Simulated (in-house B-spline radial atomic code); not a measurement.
The outermost shell (largest non-relativistic mean radius) with and without relativity; Dirac values are averaged over j. Computed with a radial B-spline atomic code at the basis-set limit: non-relativistic Hartree-Fock and Dirac-Hartree-Fock, averages of the configuration (point nuclei without relativity, finite nuclei with it).

```tsv
ion	configuration	outermost shell	radius non-relativistic (bohr)	radius Dirac (bohr)	radius change (%)	level non-relativistic (eV)	level Dirac (eV)	spin-orbit splitting (eV)
Cr2+	[Ar] 3d4	3d	1.1989	1.2046	0.4716	-30.989	-30.785	0.08841
Mo2+	[Kr] 4d4	4d	1.6981	1.7159	1.0511	-26.623	-26.217	0.22923
W2+	[Xe] 4f14 5d4	5d	1.8249	1.8645	2.1735	-25.717	-24.76	0.7263
Sg2+	[Rn] 5f14 6d3 7s1	7s	3.3598	2.7435	-18.341	-19.252	-24.379	-
```

Timing: 8 timed runs behind this took 0.05 to 2.1 s of wall time each (median 0.65 s), on one thread (processor not recorded).
